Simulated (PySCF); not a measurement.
A PySCF script (with the pyscf-properties extension) for the NMR shieldings of `N[SiH2]NCC#C`, C₃H₈N₂Si, on a GFN2-xTB geometry:

```python
import basis_set_exchange as bse
import numpy as np
from pyscf import gto, dft
from pyscf.prop import nmr

atoms = """
C     2.900914    0.637323   -0.536250
C     2.171119    0.017093    0.181563
C     1.217494   -0.654690    1.050351
N    -0.075442   -0.008529    1.082889
Si   -1.256419   -0.274317   -0.140576
N    -2.566102    0.722632    0.375216
H     3.562918    1.153868   -1.165154
H     1.076007   -1.679120    0.694139
H     1.633741   -0.696443    2.066807
H    -0.006723    0.932571    1.443186
H    -1.466020   -1.731541   -0.131977
H    -0.957726    0.177961   -1.503828
H    -2.855208    0.655291    1.338047
H    -3.379232    0.747428   -0.216527
"""
names = dict.fromkeys(["C", "N", "Si", "H"], "pcSseg-1")
basis = {el: gto.basis.parse(bse.get_basis(n, elements=[el], fmt="nwchem")) for el, n in names.items()}
mol = gto.M(atom=atoms, basis=basis, charge=0, verbose=0)
mf = dft.RKS(mol, xc="PBE0")
mf.grids.level = 2
mf.grids.alignment = dft.numint.BLKSIZE   # the property module wants whole blocks of grid points
mf.conv_tol = 1e-9
mf.kernel()

calc = nmr.RKS(mf)   # GIAO
C = mf.mo_coeff
Co = C[:, mf.mo_occ > 0]
resp = mf.gen_response(singlet=True, hermi=2)
def vind(x):   # induced exchange potential for any number of trial vectors
    d = np.einsum("pi,xij,qj->xpq", C, 2 * x.reshape(-1, C.shape[1], Co.shape[1]), Co, optimize=True)
    return np.einsum("xpq,pi,qj->xij", resp(d - d.transpose(0, 2, 1)), C, Co, optimize=True).ravel()
mo1, _ = nmr.rhf.solve_mo1(calc, with_cphf=vind)
sigma = calc.kernel(mo1)
for i, s in enumerate(sigma):   # ppm
    print("%2d %-2s %9.2f" % (i, mol.atom_pure_symbol(i), np.trace(s) / 3))
```

Question: Give the expected output.

Answer: 
```
 0 C     109.55
 1 C      97.34
 2 C     153.36
 3 N     229.71
 4 Si    380.48
 5 N     257.14
 6 H      29.99
 7 H      28.17
 8 H      27.82
 9 H      31.28
10 H      26.61
11 H      26.52
12 H      31.49
13 H      31.78
```

These numbers come from an equivalent density-fitted implementation of the same equations, which agrees with the script to about 0.01 ppm for H and up to a few tenths of a ppm for heavy atoms, so last digits may differ.

Question: Turn these shieldings into chemical shifts. References, each an isolated molecule treated in the same way: ¹³C (186.93 ppm) and ²⁹Si (349.16 ppm) and ¹H (31.72 ppm) vs TMS; ¹⁵N (267.73 ppm) against NH3.

Answer: Averaging equivalent atoms: C 1: 89.6; C 0: 77.4; C 2: 33.6; N 3: 38.0; N 5: 10.6; Si 4: -31.3; H 10/11: 5.15; H 7/8: 3.72; H 6: 1.72; H 9: 0.43; H 12/13: 0.08 ppm. Experimental scales use liquid or dissolved standards, which lie at an offset from isolated NH3 (liquid NH3: subtract about 20 ppm).

Size and cost of the density-fitted run: 149 basis functions, 30 s wall time on 1 thread of an Arm Neoverse N1, shared host; peak memory 0.71 GiB.
